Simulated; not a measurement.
No LXI, 42 electrons, occupied as [Kr] 4d6.

Calculated with a radial shooting solver on a logarithmic mesh with Libxc functionals: non-relativistic Kohn-Sham, TPSS, spin-polarised, spherical densities, point nucleus; open shells are filled with parallel spins first (spin-orbit coupling, left out, can overturn this in heavy ions); meta-GGA in the generalised Kohn-Sham scheme; relativity is left out, which matters for an element this heavy.

Energy parts (hartree):
part                       energy
total                 -29954.2564
kinetic                29951.7590
electron-nucleus      -65222.5648
Hartree                 5690.8696
exchange-correlation    -374.3201

Orbitals (lengths in bohr, moments of r in powers of bohr; r(90%) holds 90 % of the orbital's charge):
[
 {"orbital": "1s up", "occ.": "1", "eigenvalue (hartree)": "-4699.806", "r(90%)": "0.0263", "<1/r>": "101.5"},
 {"orbital": "1s down", "occ.": "1", "eigenvalue (hartree)": "-4699.806", "r(90%)": "0.0263", "<1/r>": "101.5"},
 {"orbital": "2s up", "occ.": "1", "eigenvalue (hartree)": "-933.7526", "r(90%)": "0.0944", "<1/r>": "24.18"},
 {"orbital": "2s down", "occ.": "1", "eigenvalue (hartree)": "-933.4679", "r(90%)": "0.0944", "<1/r>": "24.18"},
 {"orbital": "2p up", "occ.": "3", "eigenvalue (hartree)": "-910.1055", "r(90%)": "0.0837", "<1/r>": "24.22"},
 {"orbital": "2p down", "occ.": "3", "eigenvalue (hartree)": "-909.8937", "r(90%)": "0.0837", "<1/r>": "24.22"},
 {"orbital": "3s up", "occ.": "1", "eigenvalue (hartree)": "-329.8309", "r(90%)": "0.218", "<1/r>": "9.772"},
 {"orbital": "3s down", "occ.": "1", "eigenvalue (hartree)": "-329.7269", "r(90%)": "0.218", "<1/r>": "9.779"},
 {"orbital": "3p up", "occ.": "3", "eigenvalue (hartree)": "-318.5440", "r(90%)": "0.210", "<1/r>": "9.731"},
 {"orbital": "3p down", "occ.": "3", "eigenvalue (hartree)": "-318.4291", "r(90%)": "0.210", "<1/r>": "9.734"},
 {"orbital": "3d up", "occ.": "5", "eigenvalue (hartree)": "-297.9000", "r(90%)": "0.187", "<1/r>": "9.661"},
 {"orbital": "3d down", "occ.": "5", "eigenvalue (hartree)": "-297.6811", "r(90%)": "0.187", "<1/r>": "9.659"},
 {"orbital": "4s up", "occ.": "1", "eigenvalue (hartree)": "-159.5325", "r(90%)": "0.410", "<1/r>": "4.965"},
 {"orbital": "4s down", "occ.": "1", "eigenvalue (hartree)": "-158.9711", "r(90%)": "0.411", "<1/r>": "4.954"},
 {"orbital": "4p up", "occ.": "3", "eigenvalue (hartree)": "-154.2140", "r(90%)": "0.407", "<1/r>": "4.916"},
 {"orbital": "4p down", "occ.": "3", "eigenvalue (hartree)": "-153.6355", "r(90%)": "0.408", "<1/r>": "4.905"},
 {"orbital": "4d up", "occ.": "5", "eigenvalue (hartree)": "-144.7442", "r(90%)": "0.396", "<1/r>": "4.820"},
 {"orbital": "4d down", "occ.": "1", "eigenvalue (hartree)": "-144.1359", "r(90%)": "0.397", "<1/r>": "4.815"}
]

The highest occupied level is 4d down at -3922.1 eV. For comparison, the ionisation energy in NIST's Atomic Spectra Database is 3962 eV (theoretical). In exact Kohn-Sham theory the highest level is minus the ionisation energy, but local and semilocal functionals leave it too shallow, through self-interaction and a potential that decays too fast; potentials with the right tail come closer.

Run time: the calculation behind this took 0.17 s of wall time on one thread (processor not recorded).
